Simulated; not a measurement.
C₆H₁₈GaSb⁺, that is Ga(SbMe3)Me3 with one electron fewer. The state is a doublet with charge 1. Geometry PBE-D4/def2-SVP, that of the neutral singlet.

Cartesian coordinates in Å:
```
Ga -0.448 -1.032 -1.449
Sb 0.236 0.571 0.817
C 1.947 1.908 0.662
C -1.201 2.004 1.606
C 0.770 -0.390 2.696
H 2.100 2.458 1.611
H 1.769 2.626 -0.162
H 2.849 1.311 0.426
H -1.474 2.717 0.804
H -2.111 1.463 1.928
H -0.770 2.555 2.464
H -0.081 -1.008 3.039
H 1.644 -1.048 2.529
H 1.016 0.368 3.465
C 1.366 -1.842 -1.744
H 1.321 -2.542 -2.606
H 1.713 -2.426 -0.867
H 2.133 -1.077 -1.982
C -1.028 0.463 -2.659
H -1.314 0.047 -3.649
H -0.215 1.198 -2.837
H -1.910 1.005 -2.262
C -1.863 -2.157 -0.577
H -2.707 -1.546 -0.192
H -1.459 -2.763 0.260
H -2.285 -2.865 -1.322
```

In the def2 sets Sb takes a core potential; there is no spin–orbit coupling. At PBE-D4/def2-TZVP, B97M-V/def2-TZVP the gap within one spin of the charge 1 doublet nearly closes, so an electron or hole may be smeared out by delocalisation error.

**Question.** Estimate the α-spin orbital energies around the gap (eV) with PBE-D4/def2-TZVP, B97M-V/def2-TZVP, PBE0-D4/def2-TZVP.

**Answer.** 
```
orbital  PBE-D4/def2-TZVP  B97M-V/def2-TZVP  PBE0-D4/def2-TZVP
 HOMO−5            -13.11            -13.52             -14.62
 HOMO−4            -11.67            -12.06             -12.89
 HOMO−3            -11.59            -11.99             -12.81
 HOMO−2            -10.73            -11.00             -11.99
 HOMO−1            -10.63            -10.90             -11.91
   HOMO            -10.60            -10.88             -11.69
   LUMO             -5.04             -5.02              -4.29
 LUMO+1             -5.04             -5.01              -4.28
 LUMO+2             -4.67             -4.35              -3.73
 LUMO+3             -3.84             -3.72              -3.04
 LUMO+4             -3.30             -3.20              -2.49
 LUMO+5             -2.61             -2.29              -1.65
 β HOMO            -10.31            -10.49             -11.13
 β LUMO            -10.29            -10.45              -9.90
```

Wall time of the runs with 26 atoms in the input: PBE-D4/def2-TZVP single point, 18 s; PBE0-D4/def2-TZVP single point, 53 s; B97M-V/def2-TZVP single point, 74 s. They ran on 4 threads of Arm Neoverse V2. Launch command: `dft run in.yaml --threads 4 --pin off --events-out ev --progress --plain --max-ram 6963MiB`. Each time covers all that its run computed. The hosts were shared, so the times are rough. The program was a development build.
